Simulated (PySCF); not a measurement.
Species: C3H5AlS.
Z-matrix (Å and degrees, PBE0-D3(BJ)/def2-SVP geometry), rows numbered from 1:
```
C 
C   1  1.2210
C   2  1.4510  1  170.35
S   3  1.8450  2  105.54  1    -0.87
Al  4  2.2846  3   90.58  2     3.21
H   1  1.0774  2  172.31  3   174.71
H   3  1.1008  2  110.66  1  -120.49
H   3  1.1010  2  110.75  1   119.04
H   5  1.5898  4  117.54  3  -104.34
H   5  1.5899  4  117.23  3    99.07
```

Computed, not measured: PBE0-D3(BJ)/def2-SVP geometry optimisation, gas phase (PySCF 2.14.0).

Masses are those of the commonest isotopes; rigid-rotor values at the optimised geometry. The values belong to one conformer with, in the numbering `[CH:1]#[C:2][CH2:3][S:4][AlH2:5]`, C2–C3–S4–Al5 3°, C3–S4–Al5–H -104° and 99°.

Problem. Give the principal moments of inertia and the rotational constants in MHz.

Solution. Ia = 112.15, Ib = 152.58, Ic = 253.66 u·Å²; 505379 MHz·u·Å²/I gives A = 4506, B = 3312, C = 1992 MHz.

Problem. Classify the top.

Solution. An asymmetric top: κ = (2 × 3312 − 4506 − 1992)/(4506 − 1992) = 0.05.

Problem. What does the inertial defect say?

Solution. Not planar: Δ = Ic − Ia − Ib = -11.08 u·Å². For a rigid frame Δ = −2 Σ m c², so Σ m c² = 5.54 u·Å² lies off the ab plane: 5.48 from hydrogen and 0.06 from heavier atoms. The atom farthest from that plane is 1.42 Å away.

Problem. Give the other two planar moments, Paa and Pbb, and the rms extents of the mass along the axes.

Solution. Paa = Σ m a² = (Ib + Ic − Ia)/2 = 147.05 and Pbb = Σ m b² = (Ia + Ic − Ib)/2 = 106.61 u·Å². With the mass M = 99.99 u, the rms extents √(P/M) along a, b and c are 1.21, 1.03, 0.24 Å.

Problem. Give the coordinates in the principal-axis frame, origin at the centre of mass.

Solution. The sense of each axis is arbitrary; atoms in the order of the calculation.
```tsv
atom	mass (u)	a (Å)	b (Å)	c (Å)
C1	12.000	1.981	-0.672	0.035
C2	12.000	0.852	-1.135	-0.002
C3	12.000	-0.563	-1.453	-0.040
S4	31.972	-1.437	0.171	0.024
Al5	26.982	0.563	1.274	-0.020
H6	1.008	3.022	-0.400	0.078
H7	1.008	-0.844	-2.077	0.823
H8	1.008	-0.816	-1.997	-0.963
H9	1.008	1.083	1.906	1.343
H10	1.008	1.046	1.850	-1.421
```

Problem. Where do the levels up to J = 3 lie, in MHz?

Solution. Above 0(0,0):
J = 1: 1(0,1) 5305, 1(1,1) 6499, 1(1,0) 7819
J = 2: 2(0,2) 15266, 2(1,2) 15788, 2(1,1) 19747, 2(2,1) 23330, 2(2,0) 23978
J = 3: 3(0,3) 29221, 3(1,3) 29381, 3(1,2) 37070, 3(2,2) 39244, 3(2,1) 41850, 3(3,1) 48856, 3(3,0) 49085
The levels of one J sum to (2J + 1)J(J + 1)(A + B + C)/3.

Problem. Predict some low-J microwave lines.

Solution. The dipole components are |μa| = 1.82 D, |μb| = 2.77 D, |μc| = 0.00 D. The squared components, which scale the intensities, stand as 0.43 : 1.00 : 0.00 (a : b : c). Some lines, for components of 0.1 D or more:

```json
{"type": "a", "branch": "Q", "J(Ka,Kc)": "2(2,0) ← 2(2,1)", "MHz": "648", "lower level (cm⁻¹)": "0.778"}
{"type": "a", "branch": "Q", "J(Ka,Kc)": "1(1,0) ← 1(1,1)", "MHz": "1320", "lower level (cm⁻¹)": "0.217"}
{"type": "b", "branch": "Q", "J(Ka,Kc)": "1(1,0) ← 1(0,1)", "MHz": "2514", "lower level (cm⁻¹)": "0.177"}
{"type": "a", "branch": "Q", "J(Ka,Kc)": "2(1,1) ← 2(1,2)", "MHz": "3959", "lower level (cm⁻¹)": "0.527"}
{"type": "b", "branch": "Q", "J(Ka,Kc)": "2(2,0) ← 2(1,1)", "MHz": "4231", "lower level (cm⁻¹)": "0.659"}
{"type": "b", "branch": "Q", "J(Ka,Kc)": "2(1,1) ← 2(0,2)", "MHz": "4482", "lower level (cm⁻¹)": "0.509"}
{"type": "a", "branch": "R", "J(Ka,Kc)": "1(0,1) ← 0(0,0)", "MHz": "5305", "lower level (cm⁻¹)": "0.000"}
{"type": "b", "branch": "R", "J(Ka,Kc)": "1(1,1) ← 0(0,0)", "MHz": "6499", "lower level (cm⁻¹)": "0.000"}
{"type": "b", "branch": "Q", "J(Ka,Kc)": "2(2,1) ← 2(1,2)", "MHz": "7542", "lower level (cm⁻¹)": "0.527"}
{"type": "b", "branch": "R", "J(Ka,Kc)": "2(0,2) ← 1(1,1)", "MHz": "8767", "lower level (cm⁻¹)": "0.217"}
{"type": "a", "branch": "R", "J(Ka,Kc)": "2(1,2) ← 1(1,1)", "MHz": "9289", "lower level (cm⁻¹)": "0.217"}
{"type": "a", "branch": "R", "J(Ka,Kc)": "2(0,2) ← 1(0,1)", "MHz": "9961", "lower level (cm⁻¹)": "0.177"}
{"type": "b", "branch": "R", "J(Ka,Kc)": "2(1,2) ← 1(0,1)", "MHz": "10484", "lower level (cm⁻¹)": "0.177"}
{"type": "a", "branch": "R", "J(Ka,Kc)": "2(1,1) ← 1(1,0)", "MHz": "11929", "lower level (cm⁻¹)": "0.261"}
{"type": "b", "branch": "R", "J(Ka,Kc)": "2(2,1) ← 1(1,0)", "MHz": "15512", "lower level (cm⁻¹)": "0.261"}
{"type": "b", "branch": "R", "J(Ka,Kc)": "2(2,0) ← 1(1,1)", "MHz": "17479", "lower level (cm⁻¹)": "0.217"}
```

No PBE0-D3(BJ)/def2-SVP frequencies stand behind this structure, so it isn't proved a minimum. Zero-point vibration and centrifugal distortion are left out. Quadrupole hyperfine structure (27Al) is left out.

Timing: the PBE0-D3(BJ)/def2-SVP geometry optimisation behind this (10 atoms in its input) took 46 s of wall time on one thread of Arm Neoverse V1, with a peak memory of 0.43 GiB. The host was shared, so the time is rough.
